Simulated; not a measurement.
Charge is removed step by step from the 7s up level of Md+, starting from [Rn] 5f13 7s(up 1, down 0). Method: scalar-relativistic Kohn-Sham, r2SCAN, spin-polarised, spherical densities, finite nucleus; open shells are filled with parallel spins first (spin-orbit coupling, left out, can overturn this in heavy ions); meta-GGA in the generalised Kohn-Sham scheme; Fermi nuclear charge, rms radius 5.89 fm (estimated from 0.836 A^(1/3) + 0.57 fm); computed with a radial shooting solver on a logarithmic mesh with Libxc functionals.

removed (e),E - E(0) (eV),eigenvalue (eV),E minus straight line (eV)
0,0.000,-10.128,0.000
0.125,1.307,-10.792,-0.275
0.25,2.695,-11.444,-0.468
0.375,4.164,-12.079,-0.580
0.5,5.712,-12.695,-0.615
0.625,7.335,-13.301,-0.573
0.75,9.034,-13.905,-0.455
0.875,10.808,-14.499,-0.263
1,12.652,-15.004,0.000

Removing the whole electron costs 12.652 eV by Delta-SCF, against 10.128 eV from minus the eigenvalue at the starting occupation. Slater's transition state (half an electron removed) gives 12.695 eV. Integrating minus the eigenvalue over the occupation (Janak's theorem) gives 12.663 eV. In this scalar-relativistic scheme the density is built from large components alone, so the theorem holds only approximately. The mean slope of the eigenvalue, de/dn, is 4.88 eV per electron. Ionisation energy of Md+ in the NIST Atomic Spectra Database: 12.4 eV (semi-empirical).

Timing: 9 timed runs behind this needed 0.32 to 0.38 s of wall time each (median 0.34 s), on one thread of Intel Xeon Platinum 8375C. The hosts were shared with other jobs, which can slow a run.
